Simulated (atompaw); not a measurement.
# Plane-wave convergence, PAW (atompaw) potential for berkelium (Bk)

Bk (Z = 97), PAW, made with atompaw 4.2.0.5 (PBE, scalar-relativistic). Core [Xe] 4f14 5d10, reference 5f8 6s2 6p6 6d0 7s0 7p0 (charge +3). Waves: 6s (bound): rc 1.65 bohr; 7s (bound, empty): rc 2.00 bohr; 6p (bound): rc 2.25 bohr; 7p (bound, empty): rc 3.00 bohr; 6d (bound, empty): rc 3.00 bohr; 6d channel at 0.3 Ry: rc 2.65 bohr; 5f (bound): rc 1.65 bohr; 5f channel at -1.6 Ry: rc 1.65 bohr. Local part: bessel scheme, radius 2.75 bohr. Core correction: smooth core density matched at 2.20 bohr. Augmentation charge: besselshape compensation charge, radius 2.70 bohr; PAW radius 3.00 bohr; waves and projectors: custom polynom gramschmidtortho.

The pseudo-atom Hamiltonian at the reference potential is diagonalised in spherical Bessel functions j_l(qr) that vanish at 20 bohr, with q² up to the cutoff. All-electron valence levels (Ry): 6s -6.0597, 7s -1.7349, 6p -3.7157, 7p -1.2316, 6d -1.7085, 5f -2.3374.

Q: How do the lowest levels (Ry) of each channel move with the cutoff, and are there ghosts?

A:

```
cutoff (Ry)     s #1     s #2     s #3     p #1     p #2     d #1     d #2     f #1     f #2  Σ f·Δε (mRy)
          8  -6.0359  -1.7203  -0.7838  -3.6093  -1.2309  -1.7043  -0.7297  -0.7482  -0.4325       13399.3
         15  -6.0458  -1.7345  -0.7897  -3.7147  -1.2315  -1.7081  -0.7329  -1.0116  -0.5309       10639.6
         25  -6.0590  -1.7349  -0.7897  -3.7156  -1.2316  -1.7085  -0.7330  -1.9979  -0.6455        2717.6
         40  -6.0595  -1.7349  -0.7897  -3.7157  -1.2316  -1.7085  -0.7331  -2.3259  -0.6609          92.2
         55  -6.0596  -1.7349  -0.7897  -3.7157  -1.2316  -1.7085  -0.7331  -2.3322  -0.6612          41.1
         80  -6.0597  -1.7349  -0.7897  -3.7157  -1.2316  -1.7085  -0.7331  -2.3369  -0.6614           3.4
        110  -6.0597  -1.7349  -0.7897  -3.7157  -1.2316  -1.7085  -0.7331  -2.3372  -0.6614           1.0
        160  -6.0597  -1.7349  -0.7897  -3.7157  -1.2316  -1.7085  -0.7331  -2.3373  -0.6614           0.2
        400  -6.0597  -1.7349  -0.7897  -3.7157  -1.2316  -1.7085  -0.7331  -2.3374  -0.6614           0.0
```

Result: no extra level below or beside the all-electron valence levels (s, p, d, f tested); 10 mRy is reached at 70 Ry and 1 mRy at 120 Ry.

The atompaw run behind this took 14 s on one thread (processor not recorded).
